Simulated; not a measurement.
The numbers below are computed, except where a source is named.
Species: Eu III. Configuration: [Xe] 4f6 6s1 (not the ground configuration).

Level of theory: scalar-relativistic Kohn-Sham, r2SCAN, spin-polarised, spherical densities, finite nucleus; open shells are filled with parallel spins first (spin-orbit coupling, left out, can overturn this in heavy ions); meta-GGA in the generalised Kohn-Sham scheme; Fermi nuclear charge, rms radius 5.1115 fm (a radial shooting solver on a logarithmic mesh with Libxc functionals).

Energy parts (eV):
total: -295079.43
kinetic: 316110.65
electron-nucleus: -717871.24
Hartree: 113268.50
exchange-correlation: -6587.34

Orbitals (lengths in bohr, moments of r in powers of bohr; r(max) is where P^2 peaks; r(90%) holds 90 % of the orbital's charge):
orbital  occ.  eigenvalue (eV)   r(max)      <r^2>  r(90%)   <1/r>
1s up       1        -48458.91  0.01420  0.0006795  0.0404   70.21
1s down     1        -48458.89  0.01420  0.0006795  0.0404   70.21
2s up       1        -7997.541  0.08052    0.01068   0.147   16.29
2s down     1        -7997.551  0.08052    0.01068   0.147   16.29
2p up       3        -7124.634  0.06514   0.008595   0.137   15.23
2p down     3        -7124.628  0.06514   0.008595   0.137   15.23
3s up       1        -1787.170   0.2286    0.07102   0.366   5.977
3s down     1        -1784.430   0.2285    0.07088   0.365   5.983
3p up       3        -1514.066   0.2243    0.07124   0.371   5.619
3p down     3        -1511.321   0.2242    0.07107   0.370   5.626
3d up       5        -1148.650   0.1841    0.06014   0.352   5.323
3d down     5        -1146.507   0.1839    0.05993   0.352   5.330
4s up       1        -379.6913   0.5274     0.3611   0.812   2.504
4s down     1        -372.9350   0.5271     0.3609   0.811   2.504
4p up       3        -289.2850   0.5503     0.4072   0.870   2.306
4p down     3        -282.4795   0.5498     0.4071   0.869   2.305
4d up       5        -162.8088   0.5728     0.4924   0.978   2.030
4d down     5        -155.9281   0.5723     0.4944   0.980   2.028
4f up       6         -26.5911   0.5852     0.9682    1.47   1.495
4f down     0         -20.3098   0.5880      1.099    1.58   1.452
5s up       1         -67.0153    1.216      2.031    1.93  0.9858
5s down     1         -63.6948    1.235      2.130    1.98  0.9561
5p up       3         -44.2954    1.366      2.725    2.26  0.8432
5p down     3         -41.8951    1.394      2.837    2.31  0.8179
6s up       1         -16.5993    3.077      12.54    4.76  0.3751

The highest occupied level is 6s up at -16.599 eV. The configuration is held as typed, so some empty levels lie below it. The electron density at the nucleus is 6.055e+05 e/bohr^3 (large components only). The density falls to 0.001 e/bohr^3 at r = 4.27 bohr. Summed over all electrons, <r^2> = 48.54 bohr^2, which gives a Langevin (diamagnetic) susceptibility term of -38.4 x 10^-6 cm^3/mol. The spin density at the nucleus is 49.01 e/bohr^3 (1s 0.26, 2s -0.28, 3s -15.70, 4s 1.54, 5s 22.06, 6s 41.12).

Timing: the calculation behind this took 0.25 s on one thread (processor not recorded).
